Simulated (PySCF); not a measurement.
## NMR parameters of TiF4(bpy)

TiF4(bpy), C10H8F4N2Ti.

Cartesian coordinates in Å; atom numbers follow the order of the lines, from 1:
```xyz
25

Ti   -1.726   -1.752    0.009
F    -1.451   -1.471    1.754
F    -1.475   -1.503   -1.743
N     0.503   -1.363   -0.008
C     1.363   -2.376   -0.015
C     2.741   -2.173   -0.017
C     3.215   -0.865   -0.011
C     2.306    0.188   -0.003
C     0.939   -0.098   -0.003
C    -0.117    0.940    0.001
C     0.145    2.312    0.008
C    -0.924    3.202    0.008
C    -2.223    2.705    0.000
C    -2.403    1.324   -0.006
N    -1.375    0.483   -0.006
H     0.915   -3.374   -0.018
H     3.419   -3.027   -0.024
H     4.288   -0.663   -0.012
H     2.661    1.218    0.001
H     1.169    2.684    0.014
H    -0.740    4.278    0.013
H    -3.089    3.369    0.000
H    -3.392    0.858   -0.010
F    -3.464   -1.444    0.016
F    -1.398   -3.487    0.022
```

GIAO calculations in PySCF 2.14.0 with density-fitted response routines on the PBE0-D3(BJ)/def2-SVP structure: isolated species, non-relativistic, equivalent atoms averaged; basis pcSseg-1 (pcSseg-2 on Ti).

Q: Give the isotropic shieldings (ppm) with B3LYP, PBE, PBE0.

A: 
```csv
atoms,environment,B3LYP,PBE,PBE0
Ti1,"Ti bonded to 4 F, 2 N",71,-47,117
F24/F25,fluorine bonded to Ti,-103.6,-122.0,-89.1
F2/F3,fluorine bonded to Ti,-51.5,-75.2,-38.8
N4/N15,"nitrogen bonded to 2 C, Ti",-65.1,-58.0,-56.1
C5/C14,"carbon bonded to C, N, H",21.7,25.8,27.3
C9/C10,"carbon bonded to 2 C, N",21.8,26.4,28.3
C7/C12,"carbon bonded to 2 C, H",34.4,39.3,39.8
C6/C13,"carbon bonded to 2 C, H",48.1,51.0,53.6
C8/C11,"carbon bonded to 2 C, H",54.0,56.9,59.6
H16/H23,"hydrogen on a carbon bonded to C, N",22.09,21.92,21.85
H19/H20,hydrogen on a carbon bonded to 2 C,23.39,23.19,23.12
H18/H21,hydrogen on a carbon bonded to 2 C,23.46,23.33,23.19
H17/H22,hydrogen on a carbon bonded to 2 C,23.99,23.82,23.72
HOMO–LUMO gap (eV),–,4.91,3.59,5.27
```

Q: And the chemical shifts, against references computed in the same way?

A: 
```json
{"atoms": "Ti1", "nucleus, reference": "⁴⁹Ti, TiCl4", "B3LYP": "-1073", "PBE": "-940", "PBE0": "-1057"}
{"atoms": "F24/F25", "nucleus, reference": "¹⁹F, CFCl3", "B3LYP": "275.5", "PBE": "266.8", "PBE0": "266.3"}
{"atoms": "F2/F3", "nucleus, reference": "¹⁹F, CFCl3", "B3LYP": "223.5", "PBE": "220.0", "PBE0": "216.0"}
{"atoms": "N4/N15", "nucleus, reference": "¹⁵N, NH3", "B3LYP": "328.7", "PBE": "323.0", "PBE0": "321.8"}
{"atoms": "C5/C14", "nucleus, reference": "¹³C, TMS", "B3LYP": "157.5", "PBE": "154.2", "PBE0": "157.1"}
{"atoms": "C9/C10", "nucleus, reference": "¹³C, TMS", "B3LYP": "157.4", "PBE": "153.6", "PBE0": "156.1"}
{"atoms": "C7/C12", "nucleus, reference": "¹³C, TMS", "B3LYP": "144.8", "PBE": "140.8", "PBE0": "144.6"}
{"atoms": "C6/C13", "nucleus, reference": "¹³C, TMS", "B3LYP": "131.1", "PBE": "129.0", "PBE0": "130.8"}
{"atoms": "C8/C11", "nucleus, reference": "¹³C, TMS", "B3LYP": "125.2", "PBE": "123.1", "PBE0": "124.8"}
{"atoms": "H16/H23", "nucleus, reference": "¹H, TMS", "B3LYP": "9.30", "PBE": "9.28", "PBE0": "9.41"}
{"atoms": "H19/H20", "nucleus, reference": "¹H, TMS", "B3LYP": "7.99", "PBE": "8.00", "PBE0": "8.14"}
{"atoms": "H18/H21", "nucleus, reference": "¹H, TMS", "B3LYP": "7.92", "PBE": "7.87", "PBE0": "8.08"}
{"atoms": "H17/H22", "nucleus, reference": "¹H, TMS", "B3LYP": "7.39", "PBE": "7.37", "PBE0": "7.54"}
```

Q: Which part of the shielding of Ti1 depends on the functional?

A: Diamagnetic: B3LYP 1607, PBE 1609, PBE0 1606 ppm; paramagnetic: B3LYP -1535, PBE -1655, PBE0 -1490 ppm. The diamagnetic part, set mainly by inner electrons, hardly moves; the paramagnetic part goes with low-lying magnetically allowed excitations and carries the spread.

Unscaled 19F shifts against computed CFCl3 carry errors that often reach 10 to 50 ppm. Experimental scales use liquid or dissolved standards, which lie at an offset from isolated NH3 (liquid NH3: subtract about 20 ppm). Unscaled 15N shifts of sp2 nitrogen come out 20 to 40 ppm too high even then.

Wall time of the runs with 25 atoms in the input: B3LYP/pcSseg-1 Ti:pcSseg-2 NMR shielding, 81 s; PBE/pcSseg-1 Ti:pcSseg-2 NMR shielding, 89 s; PBE0/pcSseg-1 Ti:pcSseg-2 NMR shielding, 1.7 min. They ran on 2 threads of Intel Xeon 6975P-C. Each time covers all that its run computed. The hosts were shared with other jobs.
